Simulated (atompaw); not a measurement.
Pseudopotential generation for gallium (Ga): PAW (atompaw), PBE, scalar-relativistic.

| Quantity | Value |
| --- | --- |
| Element | gallium |
| Generator | atompaw 4.2.0.5 |
| Type | PAW |
| Functional | PBE |
| Relativity | scalar-relativistic |
| Frozen core | [Ne] |
| Valence charge | 21 |
| Reference configuration | 3s2 3p6 3d10 4s2 4p0 (charge +1) |
| Partial waves | 3s (bound): rc 1.15 bohr; 4s (bound): rc 1.50 bohr; 3p (bound): rc 0.80 bohr; 4p (bound, empty): rc 1.50 bohr; 3d (bound): rc 1.50 bohr; 3d channel at -1.65 Ry: rc 1.05 bohr; 4f channel at 0.1 Ry: rc 1.50 bohr; 4f channel at 1.6 Ry: rc 1.50 bohr |
| Local potential | bessel scheme, radius 1.10 bohr |
| Core correction | smooth core density matched at 1.45 bohr |
| Augmentation charge | besselshape compensation charge, radius 1.15 bohr; PAW radius 1.50 bohr; waves and projectors: custom rrkj vanderbiltortho |

All-electron outer shells of the reference configuration (PBE, scalar-relativistic, ld1.x):

| shell | level (eV) | outermost node (bohr) | outermost maximum (bohr) |
| --- | --- | --- | --- |
| 2p | -1107.11 | – | 0.15 |
| 3s | -156.41 | 0.27 | 0.56 |
| 3p | -107.14 | 0.24 | 0.56 |
| 3d | -27.42 | – | 0.53 |
| 4s | -16.33 | 0.80 | 1.85 |
| 4p | -9.07 | 0.87 | 2.32 |

What the tests gave:

```
Cutoffs needed                                           : 140 Ry and 230 Ry (the cutoffs (Ry, on a coarse ladder) from which the occupation-weighted sum of valence levels, in a spherical-Bessel basis at the reference potential, stays within 10 and 1 mRy of its value at 400 Ry)
Ghost test                                               : no extra level below or beside the all-electron valence levels (s, p, d, f tested) (spherical-Bessel basis up to 400 Ry, 20 bohr box)
Lowest eigenvalue of the overlap operator                : 0.01 (d channel)
Overlap eigenvalues printed by atompaw (projector basis) : 0.000598, 0.493, 0.516, 2.89, 42.7, 119, 445, 8.5e+03
Share of each valence orbital outside the PAW sphere     : 3s 0 %, 4s 82 %, 3p 1 %, 4p 92 %, 3d 8 %
```

Generation and tests took about 3.9 s on one core of a shared server CPU.
